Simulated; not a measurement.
Starting geometry of a relaxation: [CH5]−, start shape: trigonal bipyramidal.

```xyz
6

C      0.0000     0.0000     0.0000
H      0.0000     0.0000     1.0991
H      0.0000     0.0000    -1.0991
H      1.0991     0.0000     0.0000
H     -0.5496     0.9519     0.0000
H     -0.5496    -0.9519     0.0000
```
Charge -1, spin multiplicity 1.

Q: Where does a relaxation with frozen-core MP2/def2-TZVPD, restricted as run take it?

A: After 6 energy evaluations the energy has fallen by 58.4 kcal/mol and it ends as a complex of CH3 + H + H (closest contact C1···H2 1.6 Å, total charge -1). Against the intended bonding: No longer counted as bonds: C1–H2 (1.10 → 1.62 Å), C1–H3 (1.10 → 1.62 Å). The end point (D3h): first-order saddle, 1519i cm⁻¹. The lowest imaginary mode moves mainly H2, H3. The symmetry of the start probably held the run here.
Displaced along the imaginary mode, the structure relaxes by a further 45.9 kcal/mol and now it ends as a complex of CH4 + H (closest contact H2···H4 3.0 Å, total charge -1). Newly counted as bonds: C1–H3 (1.62 → 1.10 Å). The end point (C3v): saddle of order 2, 115i, 115i cm⁻¹. The lowest imaginary mode moves mainly H6, H5, H2, H3.
Pushed off the saddle, the structure relaxes by a further 2.90 kcal/mol and now the bonds are those of the previous point, in a shape that is tetrahedral (now against before: another conformation or arrangement). The end point (C3v): minimum.

Final geometry:
```xyz
6

C     -0.1520    -0.0004    -0.3982
H      0.8706     0.1229     2.5602
H      0.6699     0.2143    -1.0855
H      0.2084     0.0433     0.6451
H     -0.9444     0.7365    -0.5497
H     -0.5461    -0.9963    -0.6147
```

Which piece holds the charge is not read from the run. Bonds are judged by distance (1.2 times the sum of covalent radii, 1.32 for bridging hydrogen, 1.5 where pieces are held stiffly; atoms across a flat four-ring of two O, N, S or halogen bridges, and doubly bridged s-block atoms, are not joined).
